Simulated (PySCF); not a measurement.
This PySCF input asks for the NMR shieldings of SMILES [F][Ge@@H]1[CH2]C=[C]([GeH3])[CH2]1, C4H9FGe2; the geometry comes from GFN2-xTB.

```python
import basis_set_exchange as bse
import numpy as np
from pyscf import gto, dft
from pyscf.prop import nmr

atoms = """
F    -2.552986   -1.900312   -0.791230
Ge   -1.582404   -1.305296    0.564910
C    -1.759171    0.676231    0.622770
C    -0.408137    1.125636    0.149752
C     0.559249    0.260462   -0.141618
Ge    2.321478    0.814452   -0.746671
C     0.322537   -1.217836   -0.001688
H    -2.095609   -2.222589    1.662035
H    -2.542979    1.039582   -0.043070
H    -1.968862    1.070500    1.617338
H    -0.242693    2.190812    0.046441
H     2.633860    0.248491   -2.094492
H     3.374952    0.300863    0.184160
H     2.428773    2.302095   -0.813925
H     0.492932   -1.726224   -0.952172
H     1.011462   -1.647923    0.726050
"""
names = dict.fromkeys(["F", "Ge", "C", "H"], "pcSseg-1")
basis = {el: gto.basis.parse(bse.get_basis(n, elements=[el], fmt="nwchem")) for el, n in names.items()}
mol = gto.M(atom=atoms, basis=basis, charge=0, verbose=0)
mf = dft.RKS(mol, xc="PBE0")
mf.grids.level = 2
mf.grids.alignment = dft.numint.BLKSIZE   # the property module wants whole blocks of grid points
mf.conv_tol = 1e-9
mf.kernel()

calc = nmr.RKS(mf)   # GIAO
C = mf.mo_coeff
Co = C[:, mf.mo_occ > 0]
resp = mf.gen_response(singlet=True, hermi=2)
def vind(x):   # induced exchange potential for any number of trial vectors
    d = np.einsum("pi,xij,qj->xpq", C, 2 * x.reshape(-1, C.shape[1], Co.shape[1]), Co, optimize=True)
    return np.einsum("xpq,pi,qj->xij", resp(d - d.transpose(0, 2, 1)), C, Co, optimize=True).ravel()
mo1, _ = nmr.rhf.solve_mo1(calc, with_cphf=vind)
sigma = calc.kernel(mo1)
for i, s in enumerate(sigma):   # ppm
    w = np.linalg.eigvalsh((s + s.T) / 2)
    print("%2d %-2s iso %8.1f  s11 %8.1f  s22 %8.1f  s33 %8.1f" % (i, mol.atom_pure_symbol(i), w.mean(), *w))
```

Problem. Give the expected output.

Solution. 
```
 0 F  iso    397.3  s11    380.0  s22    385.9  s33    425.9
 1 Ge iso   1198.1  s11   1079.8  s22   1215.9  s33   1298.7
 2 C  iso    160.1  s11    147.0  s22    157.9  s33    175.4
 3 C  iso     37.7  s11    -70.8  s22     53.0  s33    130.8
 4 C  iso     43.6  s11    -55.6  s22     35.8  s33    150.6
 5 Ge iso   1563.4  s11   1457.9  s22   1538.7  s33   1693.5
 6 C  iso    157.7  s11    141.4  s22    153.1  s33    178.4
 7 H  iso     25.2  s11     18.5  s22     20.4  s33     36.7
 8 H  iso     29.6  s11     24.9  s22     27.1  s33     36.8
 9 H  iso     29.8  s11     24.8  s22     27.3  s33     37.3
10 H  iso     25.0  s11     21.0  s22     24.9  s33     29.3
11 H  iso     27.8  s11     21.2  s22     23.1  s33     39.2
12 H  iso     27.9  s11     21.3  s22     23.2  s33     39.2
13 H  iso     27.9  s11     20.9  s22     23.3  s33     39.5
14 H  iso     29.6  s11     23.9  s22     29.4  s33     35.4
15 H  iso     29.7  s11     23.9  s22     29.4  s33     35.9
```

These numbers come from an equivalent density-fitted implementation of the same equations, which agrees with the script to about 0.01 ppm for H and up to a few tenths of a ppm for heavy atoms, so last digits may differ.

Relativistic effects, spin–orbit coupling among them, are left out; they matter for Ge and for the light atoms bonded to it.

Size and cost of the density-fitted run: 212 basis functions, 50 s wall time on 1 thread of an Arm Neoverse V1, shared host; peak memory 0.88 GiB.
